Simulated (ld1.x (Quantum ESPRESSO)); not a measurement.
europium (Eu) ultrasoft: all-electron and pseudo phase curves

| Item | Value |
| --- | --- |
| Element | Eu |
| Generator | ld1.x (Quantum ESPRESSO) 7.5 |
| Type | ultrasoft |
| Functional | revPBE |
| Relativity | scalar-relativistic |
| Frozen core | [Kr] 4d10 |
| Valence charge | 17 |
| Reference configuration | 4f7 5s2 5p6 5d0 6s1.75 6p0.25 |
| Partial waves | 5s (bound): rcut 1.90, rcutus 2.55 bohr; 6s (bound): rcut 1.90, rcutus 2.55 bohr; 5p (bound): rcut 2.40, rcutus 2.80 bohr; 6p (bound): rcut 2.40, rcutus 2.80 bohr; 5d (bound, empty): rcut 2.95, rcutus 3.85 bohr; 5d channel at 0.2 Ry: rcut 2.95, rcutus 3.85 bohr; 4f (bound): rcut 0.95, rcutus 1.15 bohr; 4f channel at 0.65 Ry: rcut 0.95, rcutus 1.15 bohr |
| Local potential | all-electron potential smoothed inside 2.85 bohr (lloc = -1) |
| Core correction | a·sin(br)/r model core, default radius (core density twice the valence density) |
| Augmentation charge | PSQ, inside the norm-conserving radii |

The phase is arctan(r·u′/u) with u = r·R(r), unwrapped; energies in Ry, scanned from -5 to 5 Ry. A pole is an energy at which the radial function vanishes at the test radius. The pseudo phase is shifted by a multiple of π to meet the all-electron one at the reference energy, and phase errors are pseudo minus all-electron; the curves can meet again beyond the range given. Levels narrower than the energy grid can be missing from the lists of poles.

Question: For each channel, where are the poles, and over which energies does the pseudopotential scatter like the atom?

Answer:

```csv
channel,radius (bohr),reference energy (Ry),"poles, all-electron","poles, pseudo",unbroken range about the reference energy with phases within 0.05 rad,phase error 1 Ry above the reference energy (rad)
s,4.21,-0.28,"0.41, 3.75","0.38, 3.43",-0.5 to 1.2,-0.015
p,4.21,-0.10,"-1.76, 1.07, 4.64","-1.76, 0.99, 2.85",below 1.3,-0.016
d,4.21,-0.13,"0.08, 2.37","0.08, 1.83, 4.74",below 0.8,-0.075
f,4.21,-0.22,"-0.21, 1.70, 4.41","-0.21, 1.70, 4.50",below 2.7,+0.000
```

The ghost test of this file was not conclusive. Its overlap operator is not positive definite in a basis up to 400 Ry (lowest eigenvalue s -0.69), so the file is unfit for use: the generalised eigenproblem breaks down once the basis is large enough, and its test numbers describe a broken file.

Phases in the f channel:

| E (Ry) | all-electron | pseudo |
| --- | --- | --- |
| -5.00 | 1.468 | 1.468 |
| -4.74 | 1.465 | 1.465 |
| -4.48 | 1.462 | 1.462 |
| -4.22 | 1.459 | 1.459 |
| -3.96 | 1.456 | 1.456 |
| -3.70 | 1.452 | 1.452 |
| -3.44 | 1.448 | 1.448 |
| -3.18 | 1.444 | 1.444 |
| -2.92 | 1.439 | 1.439 |
| -2.66 | 1.433 | 1.433 |
| -2.40 | 1.427 | 1.427 |
| -2.14 | 1.419 | 1.419 |
| -1.88 | 1.411 | 1.411 |
| -1.62 | 1.401 | 1.401 |
| -1.36 | 1.388 | 1.388 |
| -1.10 | 1.373 | 1.373 |
| -0.84 | 1.353 | 1.353 |
| -0.58 | 1.324 | 1.324 |
| -0.32 | 1.267 | 1.267 |
| -0.06 | -1.885 | -1.885 |
| 0.20 | -1.996 | -1.996 |
| 0.46 | -2.238 | -2.238 |
| 0.72 | -3.076 | -3.076 |
| 0.98 | -4.179 | -4.179 |
| 1.24 | -4.512 | -4.512 |
| 1.50 | -4.647 | -4.647 |
| 1.76 | -4.730 | -4.730 |
| 2.02 | -4.802 | -4.801 |
| 2.28 | -4.890 | -4.887 |
| 2.54 | -5.058 | -5.047 |
| 2.80 | -5.724 | -5.638 |
| 3.06 | -7.261 | -7.199 |
| 3.32 | -7.606 | -7.587 |
| 3.58 | -7.719 | -7.707 |
| 3.84 | -7.778 | -7.769 |
| 4.10 | -7.817 | -7.809 |
| 4.36 | -7.848 | -7.839 |
| 4.62 | -7.876 | -7.865 |
| 4.88 | -7.904 | -7.890 |

The run behind this took 2.4 s (wall time) on one thread (processor not recorded).
